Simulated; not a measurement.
The numbers below are computed, except where a source is named.
Ionisation ladder of astatine, from At I to At V. Each ion is in the ground configuration listed by NIST, and IE = E(next ion) - E(this ion). Level of theory: Dirac Kohn-Sham, PBE, spin-unpolarised, spherical densities, point nucleus; open shells fill j = l - 1/2 first (a radial shooting solver on a logarithmic mesh with Libxc functionals).

[
 {"species": "At I", "configuration": "[Hg] 6p5", "E (hartree)": "-22927.6745", "IE, Delta-SCF (eV)": "9.457", "-e(HOMO) (eV)": "5.771", "HOMO": "6p3/2", "<r> HOMO (bohr)": "2.77", "IE, NIST (eV)": "9.318", "kind": "exp.", "error (eV)": "+0.139"},
 {"species": "At II", "configuration": "[Hg] 6p4", "E (hartree)": "-22927.3269", "IE, Delta-SCF (eV)": "17.411", "-e(HOMO) (eV)": "13.300", "HOMO": "6p3/2", "<r> HOMO (bohr)": "2.58", "IE, NIST (eV)": "17.88", "kind": "semi-emp.", "error (eV)": "-0.469"},
 {"species": "At III", "configuration": "[Hg] 6p3", "E (hartree)": "-22926.6871", "IE, Delta-SCF (eV)": "26.069", "-e(HOMO) (eV)": "21.637", "HOMO": "6p3/2", "<r> HOMO (bohr)": "2.44", "IE, NIST (eV)": "26.58", "kind": "semi-emp.", "error (eV)": "-0.511"},
 {"species": "At IV", "configuration": "[Hg] 6p2", "E (hartree)": "-22925.7291", "IE, Delta-SCF (eV)": "39.898", "-e(HOMO) (eV)": "34.738", "HOMO": "6p1/2", "<r> HOMO (bohr)": "2.12", "IE, NIST (eV)": "39.650", "kind": "semi-emp.", "error (eV)": "+0.248"},
 {"species": "At V", "configuration": "[Hg] 6p1", "E (hartree)": "-22924.2629", "IE, Delta-SCF (eV)": "50.539", "-e(HOMO) (eV)": "45.140", "HOMO": "6p1/2", "<r> HOMO (bohr)": "2.04", "IE, NIST (eV)": "50.390", "kind": "semi-emp.", "error (eV)": "+0.149"}
]

Reference values: NIST Atomic Spectra Database (exp. = measured, semi-emp. = semi-empirical, theory = theoretical value adopted there). The ionisation energy per charge of the ion left behind rises most, in proportion, at At IV ([Hg] 6p2), from 8.690 to 9.974 eV. Against the entries that are not theoretical the mean signed error is -0.4 % and the largest -2.6 %. Spin polarisation and multiplet splitting are left out, so open shells lie too high by an amount that depends on their filling.

Beside tabulated values, note that spin-unpolarised runs miss the spin-polarisation part of the exchange energy of open shells.

Run times: 6 timed runs behind this took 0.25 to 5.7 s of wall time each (median 0.26 s), on one thread (processor not recorded).
